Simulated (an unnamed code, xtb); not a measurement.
# Ranking isomers of C4H6OS2

5 gas-phase structures of C4H6OS2, from a drawn sample of its isomers (lower ones may exist). Each was relaxed with GFN2-xTB; where two conformers were screened, the lower at r2SCAN-D4/def2-SVP//GFN2-xTB is listed:

A. `CCSSC=C=O`, a singlet
B. `O=CC1SCCS1`, a singlet
C. `O=C[C@@H]1CSCS1`, a singlet
D. `C=CSSCC=O`, a singlet
E. `O=CCC(=S)CS`, a singlet

Q: Make a reasoned guess at their ranking by r2SCAN-D4/def2-SVP//GFN2-xTB single-point energy.

A: Calculated order at r2SCAN-D4/def2-SVP//GFN2-xTB: B (0.0), C (1.5), A (9.1), E (10.4), D (18.8) kcal/mol.

Energies above the lowest of each column, in kcal/mol; the last columns are at r2SCAN-D4/def2-SVP geometries (a dash: not run or not comparable):

```csv
structure,GFN2-xTB,HF/STO-3G,r2SCAN-D4/def2-SVP//GFN2-xTB,r2SCAN-D4/def2-SVP,CCSD(T)/def2-SVP + ΔMP2/def2-TZVPP
B,5.1,0.0,0.0,0.0,0.4
C,5.0,2.0,1.5,0.3,0.0
A,0.0,34.8,9.1,7.4,10.3
E,16.3,47.6,10.4,10.4,12.4
D,16.0,41.1,18.8,17.8,–
```

CCSD(T)/def2-SVP + ΔMP2/def2-TZVPP puts C lowest of those it was run on, with B within 1 kcal/mol; GFN2-xTB picks A. CCSD(T)/def2-SVP + ΔMP2/def2-TZVPP orders those it was run on as C (0.0), B (0.4), A (10.3), E (12.4) kcal/mol. Less than 1 kcal/mol parts C and B, so the order within that pair means little. Flexible structures stand in one conformer each, not always the lowest. Frequencies (GFN2-xTB) were run for A, B, C, E alone. The ΔMP2 step shifts differences by up to 7.4 kcal/mol, which makes them less sure. ΔMP2 is the change of the MP2 energy from the smaller to the larger basis.

Over these structures GFN2-xTB departs from r2SCAN-D4/def2-SVP//GFN2-xTB by 5.2 kcal/mol on average once a common shift is removed. The r2SCAN-D4/def2-SVP//GFN2-xTB energy: about 1.7 s on a shared host (unnamed code, xtb 6.7.1).

Hardware used for the timed runs behind this: 4 threads of Arm Neoverse V2. The machines were shared with other jobs. The unnamed code was a development build.
